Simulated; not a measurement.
The structure below was handed to an optimiser as a first guess. H8O3Si3 (intended: SMILES O[SiH](O)O[SiH2][SiH3]), H12 moved onto Si5.

```xyz
14

O     -2.0167    -1.4826     0.9340
Si    -1.7716     0.2024     0.6960
O     -2.3104     0.6654    -0.8694
O     -0.1106     0.6126     0.9152
Si     0.7853    -0.2413    -0.2828
Si     2.9432     0.2967    -0.0944
H     -2.0301    -1.8710     0.0231
H     -2.5641     0.9317     1.6969
H     -2.1470     1.6412    -0.9112
H      0.3293     0.1308    -1.6315
H      0.6483    -1.6929    -0.0861
H      1.4226    -0.5094     1.0145
H      3.1035     1.7449    -0.2923
H      3.7182    -0.4283    -1.1120
```
Charge 0, spin multiplicity 1.

The numbers are results of PBE0/def2-TZVP, restricted as run, not measurements.

After 74 energy evaluations the energy has fallen by 120.1 kcal/mol and the intended bonds are there. Against the start: No longer counted as bonds: Si5–H12 (1.47 → 3.20 Å). Newly counted as bonds: Si6–H12 (2.05 → 1.49 Å). The end point (C1): very flat minimum (lowest mode 16 cm⁻¹; its symmetry is not resolved).

Final geometry:
Bond lengths (Å): O1–Si2 1.628, O1–H7 0.959, Si2–O3 1.634, Si2–O4 1.630, Si2–H8 1.474, O3–H9 0.958, O4–Si5 1.643, Si5–Si6 2.348, Si5–H10 1.488, Si5–H11 1.489, Si6–H12 1.488, Si6–H13 1.488, Si6–H14 1.489; angles (°): Si2–O1–H7 117.9, O1–Si2–O3 108.2, O1–Si2–O4 113.3, O1–Si2–H8 105.9, O3–Si2–O4 107.6, O3–Si2–H8 113.1, O4–Si2–H8 108.8, Si2–O3–H9 117.4, Si2–O4–Si5 146.5, O4–Si5–Si6 112.3, O4–Si5–H10 107.4, O4–Si5–H11 109.6, Si6–Si5–H10 109.8, Si6–Si5–H11 109.7, H10–Si5–H11 108.0, Si5–Si6–H12 111.1, Si5–Si6–H13 110.9, Si5–Si6–H14 108.8, H12–Si6–H13 108.7, H12–Si6–H14 108.7, H13–Si6–H14 108.6.

Bonds are judged by distance (1.2 times the sum of covalent radii, 1.32 for bridging hydrogen, 1.5 where pieces are held stiffly; atoms across a flat four-ring of two O, N, S or halogen bridges, and doubly bridged s-block atoms, are not joined).
